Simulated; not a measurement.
`CO[Si](F)(F)S`. Charge 0, multiplicity 1.

```xyz
10

C    -0.0078    0.4282    1.5994
O    -0.3363    0.5299    0.2237
Si   -0.1074   -0.6008   -0.8968
F     1.3317   -1.2338   -0.6876
F    -1.1198   -1.8079   -0.7525
S    -0.3842    0.1912   -2.8167
H    -0.7364   -0.1967    2.1217
H     0.9920    0.0087    1.7388
H    -0.0345    1.4321    2.0230
H     0.4026    1.2490   -2.5529
```

List the harmonic frequencies (cm⁻¹, unscaled) at PBE0-D4/def2-TZVP. (Estimate.)

The calculation gave: 62, 79, 116, 152, 199, 227, 330, 337, 368, 568, 740, 811, 918, 958, 1156, 1183, 1221, 1484, 1497, 1501, 2711, 3044, 3117, 3143.

Is this a minimum?

Yes, all 24 modes are real.

Give the ideal-gas thermochemistry at 298.15 K and 1 bar (rigid rotor, harmonic oscillator; point group C1, symmetry number 1).

Zero-point energy 155.0 kJ/mol; H(298) − E = 179.7 kJ/mol; entropy 383.8 J/(mol·K), of which translation 169.6, rotation 117.4, vibration 96.8; G(298) − E = 65.3 kJ/mol. Modes under 100 cm⁻¹ are hindered rotations or soft bends, so the harmonic entropy is rough.

Wall-clock times of runs on this molecule (10 atoms): PBE0-D4/def2-TZVP relaxation, 94 s; PBE0-D4/def2-TZVP vibrational analysis, 4.9 min. They ran on 4 threads of Arm Neoverse N1. The hosts were shared with other jobs. The program was a development build.
